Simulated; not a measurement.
PBE against PBE0 for [AgF]+. Each level is taken at its own relaxed geometries (where no basis is named, def2-TZVP with def2 ECPs; DFT functionals carry a dispersion term only where D3 is named).

The structure compared is the lowest at PBE0 among those that both levels reach and that pass the checks made (modes over 15 cm⁻¹, clear bonding, no singlet with degenerate open orbitals and, where defined, T1 under 0.022 for singlets or 0.03 for open shells and <S²> within 0.1 of the pure value). Its geometry at PBE0:

```xyz
2

Ag    -0.5206    -0.4417    -0.7076
F      0.5206     0.4417     0.7076
```
Charge +1, spin multiplicity 2.

| quantity | PBE | B3LYP (VWN5) | PBE0 | PBE − PBE0 |
|---|---|---|---|---|
| mean F–Ag bond of the doublet (Å) | 1.956 | 1.973 | 1.967 | -0.010 |
| highest mode of the doublet (cm⁻¹) | 367 | 385 | 368 | -1 |

Open shells are unrestricted. Multiplicity 4 is left out (unconverged or unlike at the two levels, or too high above the lowest end found). The multiplicity alone is fixed; the levels may sit in different spatial states. Here the PBE solution breaks the axial symmetry (its dipole points slightly off the bond axis, unlike those of B3LYP and PBE0), so PBE − PBE0 includes a difference of state. CCSD(T) was run as well, but none of its ends passes the checks.

PBE0 is itself an approximate functional, so these are differences between two approximations. Differences are taken before rounding.
Like structures have the same bonds, angles within 12° and torsions within 30°; open shells and d-metal species must also agree within 0.045 Å and 12 % in the top mode, and such a diatomic may not be both longer by over 0.015 Å and stiffer by over 3 % at one level, to screen out the grossest mismatches of electronic state.
Spin–orbit coupling is left out, which matters for heavy atoms.
Bonds are judged by distance (1.2 times the sum of covalent radii, 1.32 for bridging hydrogen, 1.5 where pieces are held stiffly; atoms across a flat four-ring of two O, N, S or halogen bridges, and doubly bridged s-block atoms, are not joined).
